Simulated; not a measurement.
Correlation energies from several functionals, in hartree. Species: H 1s1; Am [Rn] 5f7 7s2; N3+ [He] 2s2; Ac3+ [Rn]. Method: non-relativistic Kohn-Sham, exchange-only PBE, spin-polarised, spherical densities, point nucleus; computed with a radial shooting solver on a logarithmic mesh with Libxc functionals. Every spin shell is full or empty, so the densities are truly spherical. Functionals are evaluated on that one density, not self-consistently.

\begin{tabular}{lrrrr}
functional & H & Am & N3+ & Ac3+ \\ \hline
PW92 & -0.021905 & -10.013 & -0.29199 & -9.1850 \\
VWN5 & -0.021864 & -10.053 & -0.29329 & -9.2213 \\
Wigner & 0 & -5.0405 & -0.20351 & -4.6730 \\
Chachiyo & -0.021933 & -9.9019 & -0.28607 & -9.0895 \\
PBEsol & -0.0075831 & -6.6622 & -0.12162 & -6.0637 \\
P86 & -0.0023198 & -6.6993 & -0.11410 & -6.0956 \\
SCAN & 0 & -6.0384 & -0.099890 & -5.4464 \\
r2SCAN & 0 & -6.0504 & -0.10021 & -5.4677 \\
B95 & 0 & -7.4524 & -0.12475 & -6.7817 \\
\end{tabular}

Timing: 4 timed runs behind this took 0.1 to 0.49 s of wall time each, on one thread (processor not recorded).
